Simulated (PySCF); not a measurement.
Isomers of C4H10O2Si, mass 118.045 u with the commonest isotopes. Level of theory: PySCF 2.14.0, PBE0-D3(BJ)/def2-SVP geometry optimisation, gas phase. One conformer each, none proved a minimum here; rigid rotors.

Question: Order these by radius of gyration √(Σ m r²/M), largest first.
A. `O=C(C)O[SiH](C)C` (SiHMe2(OAc))
B. `[CH3:1][Si:2]([CH3:3])([CH3:4])[O:5][CH:6]=[O:7]` with Si2–O5–C6–O7 0°
C. `[CH3:1][CH2:2][O:3]/[CH:4]=[CH:5]\[O:6][SiH3:7]` with C1–C2–O3–C4 176°, C2–O3–C4–C5 133°, C4–C5–O6–Si7 -2°

Answer: C (2.037 Å), A (2.015 Å), B (1.873 Å).

Question: Order these by rotational constant A, smallest first.
A. `[CH3:1][CH2:2][O:3]/[CH:4]=[CH:5]\[O:6][SiH3:7]` with C1–C2–O3–C4 176°, C2–O3–C4–C5 133°, C4–C5–O6–Si7 -2°
B. SiHMe2(OAc) (`[H][Si](C)(C)OC(C)=O`)
C. `[CH3:1][Si:2]([CH3:3])([CH3:4])[O:5][CH:6]=[O:7]` with Si2–O5–C6–O7 0°

Answer: C (2933 MHz), A (3247 MHz), B (3755 MHz).

Question: Order these by rotational constant C, smallest first.
A. `[CH3:1][Si:2]([CH3:3])([CH3:4])[O:5][CH:6]=[O:7]` with Si2–O5–C6–O7 0°
B. `[CH3:1][CH2:2][O:3]/[CH:4]=[CH:5]\[O:6][SiH3:7]` with C1–C2–O3–C4 176°, C2–O3–C4–C5 133°, C4–C5–O6–Si7 -2°
C. SiHMe2(OAc), `[H][Si](C)(C)OC(C)=O`

Answer: B (1056 MHz), C (1113 MHz), A (1522 MHz).

```
              SMILES  point group  Ia (u·Å²)  Ib (u·Å²)  Ic (u·Å²)      κ  μa (D)  μb (D)  μc (D)
     CCO/C=C\O[SiH3]           C1     155.66     345.71     478.61  -0.63    2.09    0.54    0.60
[H][Si](C)(C)OC(C)=O           C1     134.60     369.69     454.19  -0.81    0.93    1.51    1.15
     C[Si](C)(C)OC=O            –     172.30     323.74     332.12  -0.94    1.99    0.63    0.00
```

Run times: 3 timed runs behind this (PBE0-D3(BJ)/def2-SVP geometry optimisation; inputs of 17 atoms) needed 86 s to 2.4 min of wall time each, on one thread of AMD EPYC or Arm Neoverse V2 (where recorded). Some hosts were shared with other jobs, which can slow a run.
